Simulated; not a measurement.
Reactions of `C[CH2][AlH][CH3]`.

Isolated molecules relaxed with PBE0-D4/def2-TZVP; ΔE leaves out vibrations. CCSD(T)/CBS adds triple-zeta CCSD(T) − MP2 to the extrapolated MP2 energy (def2 sets, frozen cores). This one scheme is used for every species. Functionals use def2-TZVPP. Triplets are unrestricted, without spin–orbit coupling. For Br, Ge outer-core shells are correlated without core-valence functions, which leaves a few kJ/mol of doubt a bond. Scalar relativity is left out up to krypton. One conformer a species, not always the lowest.

| reaction | CCSD(T)/CBS(def2) (kJ/mol) |
| --- | --- |
| `C[CH2][AlH][CH3]` + `[CH3][GeH3]` → `[CH3][AlH][GeH2][CH3]` + `CC` | ? |
| `C[CH2][AlH][CH3]` → `C[CH2][AlH2]` + `[CH2]` (triplet) | ? |
| `C[CH2][AlH][CH3]` + `Cl[SiH2]S[SiH2]Cl` → `C[SiH](Cl)S[SiH2]Cl` + `C[CH2][AlH2]` | -11 |
| `C[CH2][AlH][CH3]` → `[CH3][AlH2]` + `C=C` | 133 |
| `C[CH2][AlH][CH3]` + H₂ → `[CH3][AlH][CH3]` + CH₄ | -85 |
| `C[CH2][AlH][CH3]` + `C=N` → `[CH3][AlH][CH]=N` + `CC` | ? |
| `C[CH2][AlH][CH3]` + `CBCO` → `CBCOC` + `C[CH2][AlH2]` | 80 |
| `C[CH2][AlH][CH3]` + H₂ → `[CH3][AlH2]` + `CC` | -32 |
| `C[CH2][AlH][CH3]` + HBr → `C[CH2][AlH][Br]` + CH₄ | -185 |
| `C[CH2][AlH][CH3]` + H₂S → `C[CH2][AlH][SH]` + CH₄ | -134 |

(1) Fill in the missing values. (An estimate is asked.)

Largest T1 diagnostic: 0.012, for `C=N`.

## Answers

(1) Computed: `C[CH2][AlH][CH3]` + `[CH3][GeH3]` → `[CH3][AlH][GeH2][CH3]` + `CC`: -39.5 kJ/mol; `C[CH2][AlH][CH3]` → `C[CH2][AlH2]` + `[CH2]` (triplet): +480.1 kJ/mol; `C[CH2][AlH][CH3]` + `C=N` → `[CH3][AlH][CH]=N` + `CC`: -8.6 kJ/mol.

Wall times of runs on species here (2 to 14 atoms): PBE0-D4/def2-TZVPP single point (21 runs), 0.05 to 8.5 s each on 2 to 4 threads, plus one NVIDIA H100 GPU for one of the runs; PBE0-D4/def2-TZVP vibrational analysis (17 runs), 0.15 s to 6.4 min each on 2 to 4 threads. They ran on various AMD EPYC, Arm Neoverse and Intel Xeon processors (where recorded). Some hosts and some GPUs were shared with other jobs. The program was a development build.
